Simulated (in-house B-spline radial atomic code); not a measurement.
Atomic self-consistent-field run: Cf³⁺. Method: Dirac-Hartree-Fock, average of configuration, Fermi nucleus of rms radius 5.84348 fm. Calculated with an all-electron radial atomic-structure program (B-spline basis).

Command:
```bash
python run_scf.py task.json out
```
Settings (nuclear radius in fm, mass in u):
```
Z                98
configuration    [Rn] 5f9
hamiltonian      dirac
method           hf
spin_polarised   False
nucleus          fermi
rms_radius       5.84348
atomic_mass      251.07959
speed_of_light   137.035999084
```

Output (hartree, bohr):
```
 radial grid: 77 intervals, B-splines of order 8, outer radius 51.8919 bohr

 iter        energy (Eh)    residual
    1      -33031.135285    2.27e+00
    2      -33048.062612    6.77e-01
    3      -33057.163935    1.90e-01
    4      -33057.883282    6.44e-02
    5      -33057.963909    1.95e-02
    6      -33057.974183    6.89e-03
    7      -33057.975393    1.62e-03
    8      -33057.975521    5.67e-04
    9      -33057.975531    3.55e-05
   10      -33057.975531    5.16e-06
   11      -33057.975531    1.63e-07

 total energy                    -33057.97553
 kinetic                           41930.3254
 electron-nucleus                 -86590.3327
 electron-electron                 11602.0318

 first-order corrections (not in the total)
   Gaunt                            53.0558
   retardation                      -5.5499
   frequency dependence             -1.3677
   self-energy                      44.8623
   Uehling                         -12.3889
   Wichmann-Kroll                    0.7057
   recoil                            0.0397

 orbital      occ     eigenvalue          <r>       <r^2>       <1/r>       <r^4>     <1/r^3>       r_max    small
 1s1/2      2.000     -4998.0921    0.0124004 0.000218054     137.731 1.39171e-07           -    0.007214  1.48e-01
 2s1/2      2.000      -964.8918    0.0511465  0.00317498     35.3551 1.82386e-05           -     0.04396  3.53e-02
 2p1/2      2.000      -931.6637    0.0410649  0.00215824     35.3192 1.02498e-05           -     0.03081  3.55e-02
 2p3/2      4.000      -737.9475    0.0521105  0.00331315     24.5174 2.16532e-05     44471.5     0.04051  2.92e-02
 3s1/2      2.000      -252.5793     0.133494   0.0205708      12.771 0.000645971           -      0.1245  1.22e-02
 3p1/2      2.000      -237.4073      0.12502   0.0183789     12.6751 0.000542751           -      0.1148  1.22e-02
 3p3/2      4.000      -191.6177     0.144723   0.0243915     9.81923 0.000934544     11377.7      0.1339  1.04e-02
 3d3/2      4.000      -168.0936      0.12451    0.018204     9.70187 0.000584969     2027.75      0.1026  1.02e-02
 3d5/2      6.000      -159.2239     0.130223    0.019786     9.16466 0.000679933     1503.02      0.1075  9.78e-03
 4s1/2      2.000       -69.2445     0.288528   0.0941064     5.46689   0.0126607           -      0.2763  4.53e-03
 4p1/2      2.000       -62.2196     0.285953   0.0931927     5.35741   0.0127013           -      0.2719  4.43e-03
 4p3/2      4.000       -49.7596     0.322751    0.118379      4.4072   0.0203705      3126.6      0.3074  3.77e-03
 4d3/2      4.000       -38.6686     0.317321    0.115993      4.2257   0.0206177     531.452      0.2945  3.54e-03
 4d5/2      6.000       -36.4189     0.328159    0.123816     4.03711   0.0234063     383.018      0.3047  3.37e-03
 5s1/2      2.000       -17.2137     0.593899    0.394159     2.44021    0.217117           -      0.5665  1.50e-03
 5p1/2      2.000       -14.2748     0.613611    0.422723     2.32953    0.254436           -      0.5794  1.40e-03
 5p3/2      4.000       -11.1337     0.690368    0.534798     1.97781    0.408101     760.959      0.6497  1.16e-03
 4f5/2      6.000       -21.7964     0.312581     0.11363     3.78031    0.022479     97.4503      0.2559  3.01e-03
 4f7/2      8.000       -21.1876     0.317792    0.117292     3.70973   0.0238692     90.4941      0.2603  2.94e-03
 5d3/2      4.000        -6.7277     0.760564    0.657052     1.75602    0.652648     109.698      0.6914  9.52e-04
 5d5/2      6.000        -6.2460     0.787856    0.704858     1.68165    0.752181     77.4482      0.7146  8.94e-04
 6s1/2      2.000        -3.5203      1.31017     1.91895     1.02388     5.30116           -       1.197  3.67e-04
 6p1/2      2.000        -2.5478      1.43451     2.31033    0.926235     7.84693           -       1.289  3.08e-04
 6p3/2      4.000        -1.9869      1.66511     3.11035    0.773487      14.259     119.403       1.483  2.25e-04
 5f5/2      3.857        -1.5127      1.09472     1.43842     1.20238     4.04585     10.8776      0.8559  4.90e-04
 5f7/2      5.143        -1.4478      1.12519     1.52366     1.16982     4.59117     9.80513      0.8728  4.67e-04

 Slater integrals (Eh)
   F0(6p1/2,6p1/2)               0.626909
   F0(6p1/2,6p3/2)               0.577246
   G2(6p1/2,6p3/2)               0.293089
   F0(6p1/2,5f5/2)               0.694747
   G2(6p1/2,5f5/2)               0.224807
   F0(6p1/2,5f7/2)               0.688811
   G4(6p1/2,5f7/2)               0.168490
   F0(6p3/2,6p3/2)               0.540418
   F2(6p3/2,6p3/2)               0.295968
   F0(6p3/2,5f5/2)               0.623007
   F2(6p3/2,5f5/2)               0.262633
   G2(6p3/2,5f5/2)               0.156351
   G4(6p3/2,5f5/2)               0.117733
   F0(6p3/2,5f7/2)               0.618799
   F2(6p3/2,5f7/2)               0.265405
   G2(6p3/2,5f7/2)               0.163742
   G4(6p3/2,5f7/2)               0.122368
   F0(5f5/2,5f5/2)               0.830929
   F2(5f5/2,5f5/2)               0.414990
   F4(5f5/2,5f5/2)               0.271514
   F0(5f5/2,5f7/2)               0.819785
   F2(5f5/2,5f7/2)               0.408887
   F4(5f5/2,5f7/2)               0.267285
   G2(5f5/2,5f7/2)               0.408265
   (list cut)
```


For the Dirac Hamiltonian the kinetic term is c α·p + (β - 1)c².

A run of the calculation behind this took 1.7 s (wall time) on one thread (processor not recorded).
